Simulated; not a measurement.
The numbers below are computed, except where a source is named.
All-electron atom: Ho3+ in [Kr] 4d10 4f10 5s2 5p5.5 5f0.5 (fractional occupations, a model configuration).

Level of theory: Dirac Kohn-Sham, AM05, spin-unpolarised, spherical densities, point nucleus; open shells fill j = l - 1/2 first (a radial shooting solver on a logarithmic mesh with Libxc functionals).

Energy parts (Ry):
part                       energy
total                 -25236.5983
kinetic                27768.5046
electron-nucleus      -62185.3438
Hartree                 9705.6719
exchange-correlation    -525.4310

Orbitals (lengths in bohr, moments of r in powers of bohr; <r^-3> diverges for s and p1/2; r(max) is where P^2 peaks):
orbital  occ.  eigenvalue (Ry)   r(max)       <r^4>  <r^-3>  small-component weight
1s1/2       2        -4073.786  0.01312   9.271e-07       -                6.27e-02
2s1/2       2        -683.3940  0.07483   0.0001443       -                1.40e-02
2p1/2       2        -650.6625  0.05626  0.00008855       -                1.40e-02
2p3/2       4        -587.7630  0.06239   0.0001196   11570                1.29e-02
3s1/2       2        -154.7456   0.2116    0.005514       -                4.48e-03
3p1/2       2        -140.4213   0.1991    0.004962       -                4.42e-03
3p3/2       4        -127.2876   0.2119    0.006211    2505                4.10e-03
3d3/2       4        -102.6999   0.1674    0.004393   425.5                3.99e-03
3d5/2       6        -99.82808   0.1710    0.004708   373.6                3.90e-03
4s1/2       2        -32.73646   0.4842      0.1346       -                1.44e-03
4p1/2       2        -27.05089   0.4867      0.1513       -                1.36e-03
4p3/2       4        -24.08765   0.5142      0.1900   565.5                1.24e-03
4d3/2       4        -14.71892   0.5177      0.2642   82.18                1.07e-03
4d5/2       6        -14.17971   0.5266      0.2844   70.94                1.04e-03
4f5/2       6         -2.93799   0.5167       1.522   10.75                6.43e-04
4f7/2       4         -2.86042   0.5218       1.629   10.32                6.30e-04
5s1/2       2         -6.18654    1.123       4.428       -                3.11e-04
5p1/2       2         -4.58287    1.216       6.923       -                2.53e-04
5p3/2     3.5         -4.16341    1.294       8.862   79.33                2.25e-04
5f5/2     0.5         -0.78548    4.181       853.6  0.2187                2.39e-05
5f7/2       0         -0.78395    4.196       863.2  0.2197                2.41e-05

The highest occupied level is 5f5/2 at -10.687 eV. The density falls to 0.001 e/bohr^3 at r = 3.48 bohr.

The calculation behind this took 0.28 s of wall time on one thread (processor not recorded).
